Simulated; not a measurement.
The numbers below are computed, except where a source is named.
Problem. Coulomb parameter of the 4d shell of neutral technetium in the model configuration [Kr] 4d3.5 5s2 5p1.5, as a second difference U = [E(n + 0.5) + E(n - 0.5) - 2 E(n)] / (0.5)^2 with all orbitals relaxed. "Bare": the charge of the atom changes with n. "Screened": the 5p shell takes up the change at fixed total charge, which measures U(4d,4d) + U(5p,5p) - 2 U(4d,5p). Level of theory: Dirac Kohn-Sham, PBE, spin-unpolarised, spherical densities, finite nucleus; open shells are shared between the two j in proportion to 2j + 1; Fermi nuclear charge, rms radius 4.4112 fm (a radial shooting solver on a logarithmic mesh with Libxc functionals). Estimate both.

Solution. U(bare) = 9.697 eV, U(screened by 5p) = 2.850 eV, against the Slater integral F0(4d,4d) = 15.665 eV with frozen orbitals. The step up makes a negative ion, whose loosely bound charge lowers the bare value.

Run times: 5 timed runs behind this needed 0.11 to 0.13 s of wall time each (median 0.12 s), on one thread (processor not recorded).
